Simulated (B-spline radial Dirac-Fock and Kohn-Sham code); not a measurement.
**Compton profile of Db⁷³⁺**

System: the Db⁷³⁺ ion, configuration [Ar] 3d10 4s2 4p2 (predicted ground configuration).

These are calculated numbers from a B-spline atomic structure program; the model is the impulse approximation on Dirac-Fock densities. pz is in atomic units of momentum; subshell profiles are per electron, for a selection of subshells; open shells are spread over both j values by their weights.

| pz | J total | J 2s1/2 | J 2p1/2 | J 4p3/2 |
| --- | --- | --- | --- | --- |
| 0 | 0.8613 | 0.0215 | 0.0101 | 0.0541 |
| 0.6 | 0.8589 | 0.0215 | 0.0101 | 0.0541 |
| 0.8 | 0.8570 | 0.0215 | 0.0101 | 0.0541 |
| 1 | 0.8547 | 0.0215 | 0.0101 | 0.0541 |
| 1.2 | 0.8518 | 0.0215 | 0.0101 | 0.0541 |
| 1.4 | 0.8484 | 0.0215 | 0.0101 | 0.0540 |
| 1.6 | 0.8445 | 0.0214 | 0.0101 | 0.0540 |
| 1.8 | 0.8401 | 0.0214 | 0.0101 | 0.0539 |
| 2 | 0.8354 | 0.0214 | 0.0101 | 0.0537 |
| 2.5 | 0.8215 | 0.0213 | 0.0101 | 0.0532 |
| 3 | 0.8054 | 0.0212 | 0.0101 | 0.0523 |
| 4 | 0.7678 | 0.0209 | 0.0101 | 0.0493 |
| 5 | 0.7260 | 0.0205 | 0.0101 | 0.0443 |
| 7 | 0.6422 | 0.0196 | 0.0101 | 0.0303 |
| 10 | 0.5390 | 0.0177 | 0.0101 | 0.0122 |
| 15 | 0.4039 | 0.0139 | 0.00983 | 0.00612 |
| 20 | 0.2823 | 0.0101 | 0.00936 | 0.00464 |
| 30 | 0.1356 | 0.00430 | 0.00772 | 0.000717 |
| 40 | 0.07194 | 0.00157 | 0.00569 | 0.000480 |
| 60 | 0.02559 | 0.000505 | 0.00259 | 0.000243 |
| 100 | 0.006744 | 0.000403 | 0.000517 | 2.50e-05 |

J(0) = 0.8613. The 4s1/2 subshell gives the largest part, 18 %.

Mean momentum ⟨p⟩ by subshell (a.u.): 1s1/2 148, 2s1/2 52.5, 2p1/2 67.1, 2p3/2 48.5, 3s1/2 25.7, 3p1/2 30.4, 3p3/2 25.0, 3d3/2 29.8, 3d5/2 28.4, 4s1/2 15.8, 4p1/2 17.8, 4p3/2 15.8.
